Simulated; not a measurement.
Geometry optimisation, DFT LDA, scalar-relativistic, plane waves, PAW.

The input (input.yaml):

```yaml
accuracy: low
crystal:
  lattice:
    - [8.591347, 0.0, 0.0]
    - [4.295674, 7.440325, 0.0]
    - [0.0, 0.0, 17.676537]
  atoms:
    - { symbol: Al, position: [0.1111111, 0.1111111, 0.0565722] }
    - { symbol: Al, position: [0.4444444, 0.1111111, 0.0565722] }
    - { symbol: Al, position: [0.7777778, 0.1111111, 0.0565722] }
    - { symbol: Al, position: [0.1111111, 0.4444444, 0.0565722] }
    - { symbol: Al, position: [0.4444444, 0.4444444, 0.0565722] }
    - { symbol: Al, position: [0.7777778, 0.4444444, 0.0565722] }
    - { symbol: Al, position: [0.1111111, 0.7777778, 0.0565722] }
    - { symbol: Al, position: [0.4444444, 0.7777778, 0.0565722] }
    - { symbol: Al, position: [0.7777778, 0.7777778, 0.0565722] }
    - { symbol: Al, position: [-0.1111111, 0.2222222, 0.1888531] }
    - { symbol: Al, position: [0.2222222, 0.2222222, 0.1888531] }
    - { symbol: Al, position: [0.5555556, 0.2222222, 0.1888531] }
    - { symbol: Al, position: [-0.1111111, 0.5555556, 0.1888531] }
    - { symbol: Al, position: [0.2222222, 0.5555556, 0.1888531] }
    - { symbol: Al, position: [0.5555556, 0.5555556, 0.1888531] }
    - { symbol: Al, position: [-0.1111111, 0.8888889, 0.1888531] }
    - { symbol: Al, position: [0.2222222, 0.8888889, 0.1888531] }
    - { symbol: Al, position: [0.5555556, 0.8888889, 0.1888531] }
    - { symbol: Al, position: [0.0, 0.0, 0.321134] }
    - { symbol: Al, position: [0.3333333, 0.0, 0.321134] }
    - { symbol: Al, position: [0.6666667, 0.0, 0.321134] }
    - { symbol: Al, position: [0.0, 0.3333333, 0.321134] }
    - { symbol: Al, position: [0.3333333, 0.3333333, 0.321134] }
    - { symbol: Al, position: [0.6666667, 0.3333333, 0.321134] }
    - { symbol: Al, position: [0.0, 0.6666667, 0.321134] }
    - { symbol: Al, position: [0.3333333, 0.6666667, 0.321134] }
    - { symbol: Al, position: [0.6666667, 0.6666667, 0.321134] }
    - { symbol: K, position: [0.4774474, 0.5167501, 0.4953763] }
basis:
  ecutwfc: 420.0
kpoints:
  mp_grid: { grid: [2, 2, 1] }
hamiltonian:
  xc: lda
scf:
  occupations: { method: fermi_dirac, width: 0.05 }
  lower_state_search: "off"
relax:
  f_tol: 0.08
  max_steps: 25
  adjacent_minimum: "off"
  constraints: [{ sites: [0, 1, 2, 3, 4, 5, 6, 7, 8] }]
```

Run as:

```bash
$ dft run input.yaml --threads 2 --pin off --max-ram 5120MiB --backend cpu --events-out ev --progress --plain --runs-dir out
```

Q: Where does it end, and by what steps?

A: It converged. The threshold is loose, so the end isn't yet a minimum. Limits of this set-up: coarse k mesh, thin slab, slab without dipole correction, low accuracy level. After 2 steps the energy has fallen by 0.121 eV; K28 moved furthest, 0.39 Å.

```
step  energy less start (eV)  largest force component (eV/Å)  accepted
   0                  0.0000                           0.405       yes
   1                 -0.0825                           0.306       yes
   2                 -0.1206                           0.051       yes
```

```xyz
28
Lattice="8.5913 0.0000 0.0000 4.2957 7.4403 0.0000 0.0000 0.0000 17.6765" Properties=species:S:1:pos:R:3
Al 1.432 0.827 1.000
Al 4.296 0.827 1.000
Al 7.159 0.827 1.000
Al 2.864 3.307 1.000
Al 5.728 3.307 1.000
Al 8.591 3.307 1.000
Al 4.296 5.787 1.000
Al 7.159 5.787 1.000
Al 10.023 5.787 1.000
Al 0.005 1.646 3.270
Al 2.868 1.654 3.278
Al 5.721 1.642 3.276
Al 1.433 4.140 3.287
Al 4.278 4.130 3.268
Al 7.170 4.134 3.264
Al 2.858 6.611 3.281
Al 5.724 6.629 3.263
Al 8.597 6.612 3.287
Al 0.000 0.002 5.568
Al 2.865 0.006 5.578
Al 5.728 -0.005 5.574
Al 1.440 2.476 5.574
Al 4.297 2.478 5.578
Al 7.177 2.449 5.512
Al 2.862 4.961 5.577
Al 5.707 4.996 5.470
Al 8.594 4.960 5.582
K 6.337 3.845 8.370
```

The run took 18 s on 2 threads of Intel(R) Xeon(R) Platinum 8488C (Sapphire Rapids) (shared host), peak memory 1.5 GiB.
